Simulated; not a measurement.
`C[SiH](Cl)N[SiH2]Cl` + `N[SiH2]F` → `F[SiH2]N[SiH2]Cl` + `C[SiH](N)Cl`  (ligand exchange at the Si–N bond)

Computed with an electronic-structure code on PBE0-D4/def2-TZVP structures; ΔE is electronic, products minus reactants. CCSD(T)/CBS is the MP2 limit (def2-TZVPP, def2-QZVPP) plus CCSD(T) − MP2 in def2-TZVPP, frozen cores. Functionals use def2-TZVPP. B3LYP here is the variant with VWN-RPA as its local correlation; programs differ in this. Each species was taken in one conformer, which may not be the lowest.

`C[SiH](Cl)N[SiH2]Cl`:

```xyz
13

C    -0.761   -1.594   -0.126
Si   -0.159   -0.269   -1.270
Cl   -1.787    0.516   -2.274
N     0.661    0.961   -0.385
Si    0.584    1.323    1.285
Cl    1.849    0.138    2.406
H     0.074   -2.041    0.418
H    -1.476   -1.196    0.598
H    -1.265   -2.376   -0.698
H     0.746   -0.771   -2.329
H     1.299    1.531   -0.922
H     1.012    2.721    1.500
H    -0.777    1.058    1.797
```

`N[SiH2]F`:

Cartesian coordinates in Å:
```
N 0.986 0.048 -0.351
Si -0.597 -0.148 0.225
F -1.428 1.216 0.375
H 1.182 0.212 -1.324
H 1.732 0.374 0.241
H -0.529 -0.731 1.583
H -1.346 -0.972 -0.748
```

`F[SiH2]N[SiH2]Cl`:

```xyz
10

F     2.152   -1.355   -0.334
Si    0.955   -1.043    0.678
N     0.223    0.476    0.375
Si   -1.127    0.822   -0.627
Cl   -0.584    1.433   -2.515
H    -0.070   -2.089    0.482
H     1.552   -1.038    2.031
H     0.723    1.283    0.725
H    -1.911    1.934   -0.048
H    -1.911   -0.422   -0.769
```

`C[SiH](N)Cl`:

Z-matrix (Å, degrees):
```
C
Si 1 1.853
H 1 1.092 2 110.6
H 1 1.092 2 110.4 3 120.5
H 1 1.093 2 110.6 3 -119.3
N 2 1.706 1 110.0 3 179.0
Cl 2 2.081 1 106.9 3 55.1
H 2 1.480 1 113.9 3 -60.4
H 6 1.008 2 119.7 1 169.1
H 6 1.008 2 120.0 1 -47.8
```

| level | ΔE (eV) |
| --- | --- |
| PBE-D4 | 0.03 |
| ωB97M-V | 0.04 |
| B3LYP | -0.01 |
| HF/def2-TZVPP | -0.01 |
| CCSD(T)/def2-TZVPP | 0.03 |
| MP2/def2-QZVPP | 0.04 |
| SCS-MP2/def2-QZVPP | 0.03 |
| HF/CBS(def2) | -0.01 |

**Question.** What does CCSD(T)/CBS give? (An estimate is asked.)

**Answer.** Computed: +0.03 eV. The listed levels differ from it by 0.00, 0.01, -0.04, -0.04, 0.00, 0.01, 0.00, -0.04 eV.

Largest T1 diagnostic among the species: 0.011.

In def2-TZVPP, CCSD(T) changes the Hartree–Fock value by +0.04 eV (the triples alone add +0.01 eV) and MP2 changes it by +0.05 eV. The D4 term adds +0.05 eV with B3LYP and +0.03 eV with PBE0; it sums over pairs of atoms, weighted by their polarisabilities, and B3LYP, whose exchange is more repulsive, gets the larger term.

CCSD(T)/CBS has its own doubt, a few kJ/mol and more with outer-core shells, so smaller differences from it don't rank the levels.

Wall times of runs on species here (7 to 13 atoms): PBE-D4/def2-TZVPP single point (4 runs), 1.7 to 3.2 s each on 2 to 4 threads, plus one NVIDIA H100 GPU for one of the runs; B97M-V/def2-TZVPP single point (3 runs), 5.5 to 8 s each on 2 to 4 threads; CCSD(T)/def2-TZVPP single point (4 runs), 6 s to 2.1 min each on 2 to 4 threads, plus one NVIDIA H100 GPU for 2 of the runs; PBE0-D4/def2-TZVP vibrational analysis (3 runs), 43 s to 1.9 min each on 2 to 4 threads, plus one NVIDIA H100 GPU for one of the runs. The processor was AMD EPYC 7R13 (where recorded). Some hosts and some GPUs were shared with other jobs. The program was a development build.
